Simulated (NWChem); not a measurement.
|  | SMILES | formula | geometry optimised at |
|---|---|---|---|
| A | ClC1=CC[SiH2]1 | C3H5ClSi | PBE0/def2-SVP |
| B | O[SiH2]C(F)F | CH4F2OSi | B3LYP/6-31G* (spherical d) |
| C | O[Si@@H](F)CF | CH4F2OSi | B3LYP/6-31G* (spherical d) |
| D | OC[SiH](F)F | CH4F2OSi | B3LYP/6-31G* (spherical d) |

Q: Rank by dipole moment, lowest first, as NWChem gives it at PBE/def2-TZVP. Flexible species stand in one conformer each, which need not be the lowest.

A: B (1.16 D), A (1.63 D), C (1.91 D), D (2.69 D)
